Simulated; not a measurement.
Two isomers of C2H5GeN: A = `[GeH3][CH]1C=N1`, B = `C1=[N][GeH2][CH2]1`.

Isolated molecules relaxed with PBE0-D4/def2-TZVP; ΔE leaves out vibrations. CCSD(T)/CBS is the MP2 limit (def2-TZVPP, def2-QZVPP) plus CCSD(T) − MP2 in def2-TZVPP, frozen cores. DFT in def2-TZVPP. B3LYP here is the variant with VWN-RPA as its local correlation; programs differ in this. For Ge outer-core shells are correlated without core-valence functions, which leaves a few kJ/mol of doubt a bond. Scalar relativity is left out up to krypton.

Q: Which isomer does CCSD(T)/CBS put lower? Give the gap. (Estimate.)

A: Computed: B, by 32.7 kcal/mol.

Q: Give E(B) − E(A) in kcal/mol with PBE-D4, r2SCAN-D4, PBE0-D4, CCSD/def2-TZVPP, ωB97M-V, B3LYP-D4, HF/def2-TZVPP. (An estimate is asked.)

A: the program gave: PBE-D4 -31.2, r2SCAN-D4 -31.8, PBE0-D4 -32.6, CCSD/def2-TZVPP -32.4, ωB97M-V -32.2, B3LYP-D4 -31.7, HF/def2-TZVPP -33.1. None reverses the order clearly.

Q: Does the order hold for the free energy at 298.15 K (harmonic terms from PBE0-D4)? (Best estimate.)

A: Computed: Yes: G(B) − G(A) = -29.1 kcal/mol.

Largest T1 diagnostic: 0.013.

From BLYP to BHLYP (50 % exact exchange), in def2-TZVPP and without D4, E(B) − E(A) moves by −3.4 kcal/mol. Leaving LDA and LC-ωPBE aside and taking each functional with its dispersion term where it has one, the values, not all of them listed here, spread over 3.2 kcal/mol, from PBE-QIDH to BLYP-D4. LDA lies −2.6 kcal/mol from PBE without D4.

Wall times of runs on species here (9 atoms): BLYP-D4/def2-TZVPP single point (2 runs), 2.8 to 3 s each; B3LYP-D4/def2-TZVPP single point (2 runs), 6 to 6.5 s each; wB97M-V/def2-TZVPP single point (2 runs), 17 s each; PBE0-D4/def2-TZVP vibrational analysis (2 runs), 3 to 3.1 min each. They ran on 2 threads of Arm Neoverse V1. The hosts were shared with other jobs. The program was a development build.
